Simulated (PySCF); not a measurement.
C2H4BP.
InChI=1S/C2H4BP/c1-2-3-4/h1,3H,4H2

Torsions of this conformer, `[CH:1]#[C:2][BH:3][PH2:4]`: H–P4–B3–C2 41°, H–P4–B3–C2 144°.

The closed-shell ground state was solved at several levels (PySCF, density fitting, gas phase, non-relativistic). Geometry: PBE0-D3(BJ)/def2-SVP, one conformer, isolated molecule.

| level | basis functions | total energy (Eh) | HOMO (eV) | LUMO (eV) | gap (eV) | dipole (D) |
| --- | --- | --- | --- | --- | --- | --- |
| mPW1PW91/pcSseg-2 | 207 | -444.7858 | -7.38 | -2.32 | 5.06 | 1.02 |
| PBE0/pcSseg-1 | 95 | -444.4513 | -7.37 | -2.29 | 5.08 | 1.17 |

(1) Estimate the row for PBE0/def2-SVPD, a basis of 116 functions; the other rows only guide the guess.

(2) How far do the dipole and the HOMO energy spread over the levels?

Results:

(1) Total energy -444.3021 Eh, HOMO -7.35 eV, LUMO -2.30 eV, gap 5.05 eV, dipole 0.96 D.

(2) The dipole runs from 0.96 to 1.17 D (mean 1.05 D) and the HOMO from -7.38 to -7.35 eV.

Wall time of the runs with 8 atoms in the input: PBE0/pcSseg-1 NMR shielding, 4.6 s; mPW1PW91/pcSseg-2 NMR shielding, 12 s; TDDFT PBE0/def2-SVPD, 25 s. They ran on one thread (processor not recorded). The times give a sense of scale, and aren't a controlled comparison.
